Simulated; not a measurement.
The numbers below are computed, except where a source is named.
Ionisation of Fm83+, [Ne] 3s2 3p5, to Fm84+, [Ne] 3s2 3p4, under several functionals. Scalar-relativistic Kohn-Sham, spin-polarised, spherical densities, finite nucleus; open shells are filled with parallel spins first (spin-orbit coupling, left out, can overturn this in heavy ions); a radial shooting solver on a logarithmic mesh with Libxc functionals.

| functional | E(Fm83+) (hartree) | Exc (hartree) | IE (eV) | -e(HOMO) (eV) | <r> HOMO (bohr) | IE error (eV) |
|---|---|---|---|---|---|---|
| exchange-only LDA | -25464.1719 | -239.6614 | 12422.6 | 12344.0 | 0.1268 | +402.6 |
| OLYP | -25485.3403 | -260.7702 | 12434.6 | 12357.4 | 0.1268 | +414.6 |
| AM05 | -25468.7896 | -244.3105 | 12426.3 | 12347.9 | 0.1268 | +406.3 |
| HCTH/407 | -25483.4341 | -258.9118 | 12440.0 | 12362.7 | 0.1267 | +420.0 |
| exchange-only B88 | -25484.2723 | -259.5467 | 12428.1 | 12349.8 | 0.1268 | +408.1 |
| SOGGA | -25476.0211 | -251.4175 | 12427.2 | 12348.9 | 0.1268 | +407.2 |

NIST Atomic Spectra Database: 12020 eV (theoretical). Closest: exchange-only LDA. The Delta-SCF values span 17.42 eV, the total energies 21.17 hartree. The highest occupied level is 3p. Open shells are spherical and high-spin; term and fine-structure splittings are not resolved. Spin-orbit splitting is averaged out at the scalar-relativistic level.

Run times: 12 timed runs behind this took 0.11 to 0.13 s of wall time each (median 0.12 s), on one thread (processor not recorded).
